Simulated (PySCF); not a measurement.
**Computed vibrations of Tl(CH3)I2**

Tl(CH3)I2 (singlet). PySCF 2.14.0, RKS BP86, Tl def2-SVP with ECP60, C def2-SVP, H def2-SVP, I def2-SVP with ECP28; non-relativistic Hamiltonian with scalar-relativistic core potentials where named; density fitting; no spin-orbit coupling. Central differences of gradients.

```xyz
7

Tl    0.7644    0.0000   -0.0210
C     3.0022    0.0000   -0.1293
H     3.2541    0.0000   -1.2062
H     3.3494    0.9196    0.3739
H     3.3494   -0.9196    0.3739
I    -0.7988    2.3056    0.0249
I    -0.7988   -2.3056    0.0249
```

Run from Python with OMP_NUM_THREADS=2. Where DIIS fails, smearing, a level shift and second-order steps follow.
It took 2.3 min on 2 threads of Arm Neoverse V1 (shared host).

(1) What are the harmonic wavenumbers and infrared intensities?

(2) Is this a minimum?

Answers

(1) Modes are labelled in Cs; negative numbers are unstable modes, those under 60 cm⁻¹ near the noise; a finer grid moves soft modes by up to 10 cm⁻¹.
| cm⁻¹ | km/mol | symmetry |
| --- | --- | --- |
| 41 | 1.0 | a' |
| 64 | 0.8 | a'' |
| 66 | 2.6 | a'' |
| 78 | 0.0 | a' |
| 148 | 7.0 | a' |
| 164 | 27.1 | a'' |
| 424 | 7.0 | a' |
| 717 | 7.6 | a' |
| 735 | 57.2 | a'' |
| 1096 | 35.1 | a' |
| 1372 | 1.1 | a'' |
| 1372 | 6.0 | a' |
| 2995 | 0.1 | a' |
| 3132 | 0.0 | a' |
| 3146 | 1.4 | a'' |

(2) Yes, within the noise of the softest modes. Ideal gas at 298.15 K and 1 bar: S = 422.9 J/(mol K), Cp = 96.7 J/(mol K), H − H(0 K) = 23.1 kJ/mol (rigid rotor, harmonic modes, spin degeneracy alone; the modes under 60 cm⁻¹ make these uncertain).
